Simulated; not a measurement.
```yaml
crystal:
  periodic: [false, false, false]
  atoms:
    - {symbol: Pb, position_ang: [0.565494, 1.593498, -0.465750]}
    - {symbol: Pb, position_ang: [-0.734428, -1.400216, -0.758732]}
    - {symbol: Pb, position_ang: [0.380348, -0.435242, 2.757091]}
    - {symbol: Se, position_ang: [-0.384664, 0.439953, -2.787958]}
    - {symbol: Se, position_ang: [-1.655049, 0.622614, 0.981859]}
    - {symbol: Se, position_ang: [1.828299, -0.820597, 0.273491]}
basis:
  gaussian: {orbitals: def2-TZVP, initial_orbitals: start.molden}
magnetization: {spin_polarized: true, initial_magnetization: 2}
hamiltonian: {xc: {name: wB97M-V}}
scf: {omitted_lower_state_checks: [starts]}
output: {orbitals: {seedname: orbitals}}
```

The file start.molden holds the orbitals of an earlier run on this structure, at another level or in another basis.

```sh
$ dft run in.yaml --threads 4 --pin off --events-out ev --progress --plain --max-ram 6963MiB
```

(1) Does this run fit into the memory that it is given?

## Answers

(1) No. It has 294 basis functions, and the program plans for 8 GiB where 7 GiB are given.

The wB97M-V/def2-TZVP single point behind this (6 atoms in its input) lasted 4.6 s of wall time on 4 threads of Arm Neoverse V2. The host was shared, and the program was a development build.
